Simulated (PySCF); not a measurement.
Isomers of C9H3N3, one GFN2-xTB conformer each. Single-point energies are computed at PBE0/pcSseg-1 (PySCF, gas phase, no added dispersion term), electronic only.

Question: Rank them by PBE0/pcSseg-1 energy, lowest first (kJ/mol).
A. 1,2,3-tricyanobenzene, `N#Cc1cccc(C#N)c1C#N`
B. 1,2,4-tricyanobenzene (`N#Cc1ccc(C#N)c(C#N)c1`)

Answer: B (0.0), A (8.5).

Neighbours about 10 kJ/mol apart or less (N#Cc1ccc(C#N)c(C#N)c1 and N#Cc1cccc(C#N)c1C#N) can change places with a better method, another conformer or zero-point energy. GFN2-xTB itself gives, in the same order: 0.0, 3.3. Both levels put the same isomer lowest.

Which frontier levels, dipoles and rotational constants go with these structures?

```
               SMILES  HOMO (eV, PBE0/pcSseg-1)  LUMO (eV)  dipole (D)       A, B, C (MHz)
N#Cc1ccc(C#N)c(C#N)c1                     -8.80      -3.39        3.84  1930, 641.1, 481.3
  N#Cc1cccc(C#N)c1C#N                     -8.91      -3.12        7.69  1432, 910.2, 556.5
```

Run times: of two timed runs behind this (PBE0/pcSseg-1 NMR shielding; inputs of 15 atoms), the shorter took 42 s of wall time and the longer 44 s, on one thread (processor not recorded).
